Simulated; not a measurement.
Start from `C=N[SiH]([SiH3])Cl` and change one atom or group to get `[AlH2][SiH]([SiH3])Cl`.

PBE0-D4/def2-TZVP geometries, multiplicity 1. Each molecule was computed in one conformer, which needn't be the lowest.

```
                                          property  `C=N[SiH]([SiH3])Cl`
             HOMO–LUMO gap (B3LYP/def2-TZVPP) / eV                  5.78
               HOMO–LUMO gap (PBE/def2-TZVPP) / eV                  3.77
              HOMO–LUMO gap (PBE0/def2-TZVPP) / eV                  6.24
             LUMO energy (ωB97M-V/def2-TZVPP) / eV                  0.86
size of the dipole moment (ωB97M-V/def2-TZVPP) / D                  1.13
                LUMO energy (PBE0/def2-TZVPP) / eV                 -1.31
```

What does the change do to each property? (An estimate is asked.)

The calculation gave: 
```
                                          property  `[AlH2][SiH]([SiH3])Cl`  shift
             HOMO–LUMO gap (B3LYP/def2-TZVPP) / eV                     4.61  -1.17
               HOMO–LUMO gap (PBE/def2-TZVPP) / eV                     3.19  -0.58
              HOMO–LUMO gap (PBE0/def2-TZVPP) / eV                     4.99  -1.25
             LUMO energy (ωB97M-V/def2-TZVPP) / eV                    -0.74  -1.60
size of the dipole moment (ωB97M-V/def2-TZVPP) / D                     1.44   0.31
                LUMO energy (PBE0/def2-TZVPP) / eV                    -2.36  -1.05
```

With PBE0 the HOMO rises by 0.21 eV and the LUMO falls by 1.05 eV, so the gap narrows by about 1.26 eV. PBE moves the HOMO by -0.13 eV and ωB97M-V by 0.59 eV. Dipoles are sizes alone; their direction can turn.

B3LYP here is the variant with VWN-RPA as its local correlation; programs differ in this.

Positive LUMOs are unbound, so they and the gaps depend on the basis.

Wall times of runs on species here (10 to 11 atoms): PBE0-D4/def2-TZVPP single point (2 runs), 3.9 to 6.5 s each on 2 to 4 threads; wB97M-V/def2-TZVPP single point (2 runs), 14 to 24 s each on 2 to 4 threads; B97M-V/def2-TZVPP single point, 21 s on 2 threads; PBE0-D4/def2-TZVP relaxation (2 runs), 38 s to 3.1 min each on 2 to 4 threads; PBE0-D4/def2-TZVP vibrational analysis, 4.3 min on 2 threads. The processor was Arm Neoverse V1. The hosts were shared, so the times are rough. The program was a development build.
